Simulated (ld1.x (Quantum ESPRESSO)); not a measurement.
## An odd input for ld1.x (Quantum ESPRESSO) 7.5 (plutonium (Pu))

Command:

```bash
ld1.x < Pu.in > Pu.out
```

Input:

```
&input
   title='Pu', zed=94., rel=1, dft='noxc', iswitch=3,
   config='[Rn] 5f6 6d0 7s2 7p0',
   nld=4, rlderiv=3.60, eminld=-10.0, emaxld=5.0, deld=0.04
 /
 &inputp
   pseudotype=3, lpaw=.true., tm=.true., lloc=-1, rcloc=1.95,
   nlcc=.true., new_core_ps=.true.,
   which_augfun='PSQ', rmatch_augfun_nc=.true.,
   file_pseudopw='Pu.UPF', file_wfcaegen='ae.wfc', file_wfcncgen='nc.wfc', file_beta='beta', file_chi='chi', file_wfcusgen='us.wfc'
 /
8
6S  1  0   2.00   0.00  1.80  1.95  0.0
7S  2  0   2.00   0.00  1.80  1.95  0.0
6P  2  1   6.00   0.00  2.70  3.30  0.0
7P  3  1   0.00   0.00  2.70  3.30  0.0
5D  3  2  10.00   0.00  1.25  1.40  0.0
6D  4  2   0.00   0.00  1.25  1.40  0.0
5F  4  3   6.00   0.00  0.90  1.20  0.0
5F  4  3   0.00   3.85  0.90  1.20  0.0
 &test
   configts(1)='5d10 5f6 6s2 6p6 6d0 7s2 7p0'
 /
```

This is an input that runs to its end, with one change: functional typed as noxc. The unchanged file is no sound one. The ghost test of this file was not conclusive. Its overlap operator is not positive definite.

Q: How does the run end?

A: The program refuses the input: "set_dft_from_name: NOXC: unrecognized dft".

```
Program LD1 v.7.5

 %%%%%%%%%%%%%%%%%%%%%%%%%%%%%%%%%%%%%%%%%%%%%%%%%%%%%%%%%%%%%%%%%%%%%%%%%%%%%%
     Error in routine set_dft_from_name (1):
     NOXC: unrecognized dft
 %%%%%%%%%%%%%%%%%%%%%%%%%%%%%%%%%%%%%%%%%%%%%%%%%%%%%%%%%%%%%%%%%%%%%%%%%%%%%%

     stopping ...
```
